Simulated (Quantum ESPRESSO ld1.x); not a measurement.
The numbers below are computed, except where a source is named.
Problem. The table gives one normalised radial function P(r) = r R(r) of Th in [Rn] 6d2 7s1 7d1 (r in bohr). Code: ld1.x of Quantum ESPRESSO 7.5. Model: scalar-relativistic Kohn-Sham, LDA (Slater exchange, VWN5 correlation), spin-polarised, spherical densities, point nucleus; open shells are filled with parallel spins first (spin-orbit coupling, left out, can overturn this in heavy ions).

r         P
0.001334   0.0031
0.002261   0.0073
0.003834   0.0167
0.006449   0.0364
0.01093    0.0743
0.01854    0.1297
0.03119    0.1613
0.05288    0.0620
0.08965   -0.1776
0.1508    -0.1197
0.2557     0.3021
0.4335    -0.1068
0.7292    -0.3962
1.236      0.6087
2.096      0.7491
3.526      0.1838
5.979      0.0084
10.14      0.0000
17.05      0.0000
28.91      0.0000

Which n and l does it have? It may be an empty orbital.

Solution. n = 6, l = 1: the number of nodes gives n - l - 1 = 4, the rise at small r (about r^(l+1), flatter next to the nucleus through relativity) gives l, and the extent must fit the shell. The curve is that of 6p down; the table hardly tells the two spins apart. 6p down: eigenvalue -26.212 eV, 4 radial nodes at r = 0.0613, 0.174, 0.404, 0.924 bohr, <r> = 1.86 bohr, 90 % of the charge inside 2.67 bohr.

Timing: the calculation behind this took 1.6 s of wall time on one thread (processor not recorded).
